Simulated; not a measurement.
Molecular dynamics of B2H8N2Si

Input file:

```yaml
crystal:
  periodic: [false, false, false]
  atoms:
    - { symbol: B, position_ang: [-1.310076, -0.706875, 1.740957] }
    - { symbol: "N", position_ang: [-0.19127, -1.429768, 1.452319] }
    - { symbol: B, position_ang: [0.769094, -1.294827, 0.395439] }
    - { symbol: "N", position_ang: [0.77927, -0.393106, -0.661984] }
    - { symbol: Si, position_ang: [-0.293206, 0.87339, -1.137325] }
    - { symbol: H, position_ang: [-1.831146, -0.007479, 0.996319] }
    - { symbol: H, position_ang: [-1.652892, -0.927574, 2.846004] }
    - { symbol: H, position_ang: [0.278846, -1.999763, 2.20329] }
    - { symbol: H, position_ang: [1.830367, -1.962264, 0.613771] }
    - { symbol: H, position_ang: [1.457221, -0.590174, -1.431437] }
    - { symbol: H, position_ang: [-1.495354, 0.263593, -1.706403] }
    - { symbol: H, position_ang: [-0.652563, 1.753649, 0.118658] }
    - { symbol: H, position_ang: [0.444311, 1.596793, -2.280557] }
basis:
  gaussian: { orbitals: STO-3G }
hamiltonian:
  xc: b3lyp
md:
  timestep: 0.5
  n_steps: 400
  ensemble: nve
  temperature: 200.0
  initial_velocities: maxwell_boltzmann
  seed: 470039
```

Run as:

```bash
$ dft run input.yaml --threads 1 --pin off --max-ram 2048MiB --backend cpu --events-out ev --progress --plain --runs-dir out
```

It goes on from the last frame of an earlier run, with new velocities.

Output, in part (step lines, the closing report, with atoms numbered from 0):

```
md step     0: t =     0.00 fs  T =   200.0 K  F+E_penalty+E_count = -12196.10549045 eV  E_kin = 0.284372 eV  conserved = -12195.82111845 eV  (21 SCF iters)
md step     1: t =     0.50 fs  T =   240.0 K  F+E_penalty+E_count = -12196.16289323 eV  E_kin = 0.341313 eV  conserved = -12195.82158022 eV  (26 SCF iters)
md step     2: t =     1.00 fs  T =   302.9 K  F+E_penalty+E_count = -12196.25303893 eV  E_kin = 0.430646 eV  conserved = -12195.82239300 eV  (26 SCF iters)
md step     3: t =     1.50 fs  T =   379.5 K  F+E_penalty+E_count = -12196.36313258 eV  E_kin = 0.539561 eV  conserved = -12195.82357147 eV  (26 SCF iters)
md step     4: t =     2.00 fs  T =   457.1 K  F+E_penalty+E_count = -12196.47497011 eV  E_kin = 0.649944 eV  conserved = -12195.82502623 eV  (26 SCF iters)
md step     5: t =     2.50 fs  T =   520.6 K  F+E_penalty+E_count = -12196.56668388 eV  E_kin = 0.740225 eV  conserved = -12195.82645889 eV  (26 SCF iters)
md step     6: t =     3.00 fs  T =   555.7 K  F+E_penalty+E_count = -12196.61755680 eV  E_kin = 0.790190 eV  conserved = -12195.82736670 eV  (26 SCF iters)
md step     7: t =     3.50 fs  T =   554.5 K  F+E_penalty+E_count = -12196.61564603 eV  E_kin = 0.788408 eV  conserved = -12195.82723793 eV  (26 SCF iters)
[... lines left out ...]
md step   397: t =   198.50 fs  T =   383.2 K  F+E_penalty+E_count = -12196.36928512 eV  E_kin = 0.544915 eV  conserved = -12195.82437026 eV  (26 SCF iters)
md step   398: t =   199.00 fs  T =   397.4 K  F+E_penalty+E_count = -12196.38979717 eV  E_kin = 0.565032 eV  conserved = -12195.82476542 eV  (26 SCF iters)
md step   399: t =   199.50 fs  T =   402.3 K  F+E_penalty+E_count = -12196.39674028 eV  E_kin = 0.572003 eV  conserved = -12195.82473706 eV  (25 SCF iters)
md step   400: t =   200.00 fs  T =   397.3 K  F+E_penalty+E_count = -12196.38930032 eV  E_kin = 0.564873 eV  conserved = -12195.82442700 eV  (23 SCF iters)
Total energy: -12196.38950371 eV, -448.2090472515 hartree
Atom 0 at    -1.197074    -0.580692     1.770989 Å, force     0.384264     1.209250    -0.169093 eV/Å
Atom 1 at    -0.265384    -1.517078     1.337355 Å, force    -0.952486    -0.040706    -0.469667 eV/Å
Atom 2 at     0.781728    -1.316348     0.396089 Å, force     3.916251    -1.597205    -0.786261 eV/Å
Atom 3 at     0.966664    -0.226030    -0.450470 Å, force    -1.585492     0.990863    -1.442992 eV/Å
Atom 4 at    -0.368980     0.807563    -1.165018 Å, force     0.004010     0.553768     0.617808 eV/Å
Atom 5 at    -0.984183     0.572285     1.464384 Å, force    -0.475882    -1.097191     0.652655 eV/Å
Atom 6 at    -2.074013    -0.971053     2.412006 Å, force    -0.624527     0.214282     0.319099 eV/Å
Atom 7 at    -0.451580    -2.526170     1.438151 Å, force    -0.184057    -0.607843     0.900901 eV/Å
Atom 8 at     1.697844    -2.180929     0.328650 Å, force    -1.718393     1.250111     0.212774 eV/Å
Atom 9 at     1.732249    -0.383509    -1.132963 Å, force     0.428481     0.176352    -0.000319 eV/Å
Atom 10 at    -1.608608     0.070906    -1.042666 Å, force     0.077313    -0.057504    -0.022272 eV/Å
Atom 11 at    -0.557290     2.072507    -0.394161 Å, force     0.388673    -0.824619    -0.759334 eV/Å
Atom 12 at    -0.185891     1.076013    -2.612862 Å, force     0.341844    -0.169558     0.946701 eV/Å
Dipole moment:     0.085828    -0.045986    -0.472997 e Å
```

The steps, from the saved trajectory:

```tsv
time (fs)	T (K)	potential energy less start (eV)	conserved less start (meV/atom)
0.0	200	0.000	0.00
6.5	435	-0.336	-0.14
13.0	483	-0.404	-0.17
19.5	367	-0.239	-0.17
26.0	395	-0.279	-0.18
32.5	368	-0.241	-0.15
39.0	355	-0.221	-0.04
45.5	488	-0.414	-0.27
52.0	400	-0.287	-0.25
58.5	600	-0.574	-0.41
65.0	366	-0.238	-0.14
71.5	381	-0.260	-0.22
78.0	427	-0.325	-0.22
84.5	540	-0.489	-0.41
91.0	523	-0.464	-0.35
97.5	488	-0.414	-0.31
104.0	506	-0.438	-0.29
110.5	490	-0.415	-0.27
117.0	463	-0.379	-0.36
123.5	493	-0.422	-0.35
130.0	622	-0.605	-0.40
136.5	550	-0.503	-0.39
143.0	443	-0.349	-0.29
149.5	427	-0.325	-0.22
156.0	500	-0.431	-0.31
162.5	408	-0.300	-0.33
169.0	515	-0.453	-0.39
175.5	462	-0.375	-0.19
182.0	411	-0.303	-0.20
188.5	349	-0.213	-0.10
195.0	456	-0.369	-0.33
```

All steps were run. The conserved energy stayed within 0.51 meV per atom of its start (net change -0.25 meV per atom), so the integration is sound. The system heated up, since it started high on the potential surface and ran downhill. A run of 0.2 ps of so small a system gives no equilibrium averages. Limits of this set-up: minimal basis.

The same pairs are bonded in the first frame and the last. Pairs count as bonded within 1.25 times the sum of covalent radii (0.12 Å more for H–H).

Last frame:

```xyz
13
Properties=species:S:1:pos:R:3
B -1.197 -0.581 1.771
N -0.265 -1.517 1.337
B 0.782 -1.316 0.396
N 0.967 -0.226 -0.451
Si -0.369 0.808 -1.165
H -0.984 0.572 1.464
H -2.074 -0.971 2.412
H -0.452 -2.526 1.438
H 1.698 -2.181 0.329
H 1.732 -0.384 -1.133
H -1.609 0.071 -1.043
H -0.557 2.072 -0.394
H -0.186 1.076 -2.613
```

Run time: 9 min on 1 CPU thread of a shared host.
